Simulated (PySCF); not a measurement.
The aim was a calculation of Zr (SMILES [Zr]), triplet (core potentials on Zr) with M06L/def2-SV(P) in PySCF.

Input for PySCF:
```python
from pyscf import gto, scf, dft

mol = gto.Mole()
mol.atom = '''
    Zr    0.00000000    0.00000000    0.00000000
'''
mol.basis = 'def2-sv(p)'
mol.ecp = {'Zr': 'def2-sv(p)'}
mol.verbose = 3
mol.build()

mf = dft.UKS(mol)
mf.xc = 'm06l'
mf.kernel()
mf.analyze()
```

What the program printed (banner, timings and long lists left out):

```
SCF not converged.
SCF energy = -46.8722024205674 after 50 cycles  <S^2> = 0.99849683  2S+1 = 2.2347231
**** MO energy ****
                             alpha | beta                alpha | beta
MO #1   energy= -2.08335839730099  | -2.08265529522633  occ= 1 | 1
MO #2   energy= -1.24375008259714  | -1.24179499534236  occ= 1 | 1
MO #3   energy= -1.22707023798321  | -1.2290928035847   occ= 1 | 1
MO #4   energy= -1.20895417484154  | -1.20838329104876  occ= 1 | 1
MO #5   energy= -0.162557349653163 | -0.161832964554337 occ= 1 | 1
MO #6   energy= -0.145683209765569 | -0.145990959504574 occ= 1 | 1
MO #7   energy= -0.107794510584417 | -0.108080797103278 occ= 0 | 0
MO #8   energy= -0.0993667812039154 | -0.100732734581954 occ= 0 | 0
MO #9   energy= -0.0963891068917854 | -0.0964126463559804 occ= 0 | 0
MO #10  energy= -0.0958565094219967 | -0.0958205836705586 occ= 0 | 0
MO #11  energy= -0.037523537963156 | -0.0372316326874347 occ= 0 | 0
MO #12  energy= -0.0335875313938336 | -0.0340030420513502 occ= 0 | 0
MO #13  energy= -0.0312594115199536 | -0.0314167529785139 occ= 0 | 0
MO #14  energy= 0.0909570159776703 | 0.0909305757318051 occ= 0 | 0

Dipole moment(X, Y, Z, Debye): -0.00002, -0.00006,  0.00001
```

Diagnose this run.

spin was left out for an open shell. The run doesn't converge: `SCF not converged.`. Mend: spin=2.
```diff
 mol.ecp = {'Zr': 'def2-sv(p)'}
+mol.spin = 2
 mol.build()
```
The mended run converges to -46.88496 Eh.
